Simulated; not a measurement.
Gas-phase electronic energies from the program, PBE0-D4/def2-TZVP geometries. CCSD(T)/CBS adds triple-zeta CCSD(T) − MP2 to the extrapolated MP2 energy (def2 sets, frozen cores). DFT in def2-TZVPP. B3LYP here is the variant with VWN-RPA as its local correlation; programs differ in this. Each species was taken in one conformer, which may not be the lowest.

`CN[Si](O)(F)Cl` → `N[Si@@H](Cl)[C@H](O)F`  (isomerisation)

```tsv
level	ΔE (eV)
B3LYP-D4	3.50
ωB97M-V	3.52
SCS-MP2/def2-QZVPP	3.73
HF/CBS(def2)	3.77
```

What does CCSD(T)/CBS give? (An estimate is asked.)

Computed: +3.65 eV. The listed levels differ from it by -0.15, -0.13, 0.08, 0.12 eV.

Largest T1 diagnostic among the species: 0.011.

From PBE to PBE0 (25 % exact exchange), in def2-TZVPP and without D4, ΔE moves by +0.16 eV.

CCSD(T)/CBS has its own doubt, a few kJ/mol and more with outer-core shells, so smaller differences from it don't rank the levels.

Wall-clock times of runs on species here (11 atoms): PBE0-D4/def2-TZVPP single point (2 runs), 3.5 to 3.9 s each; CCSD(T)/def2-TZVPP single point (2 runs), 4.9 to 5.7 min each. They ran on 4 threads of Arm Neoverse V2. The hosts were shared, so the times are rough. The program was a development build.
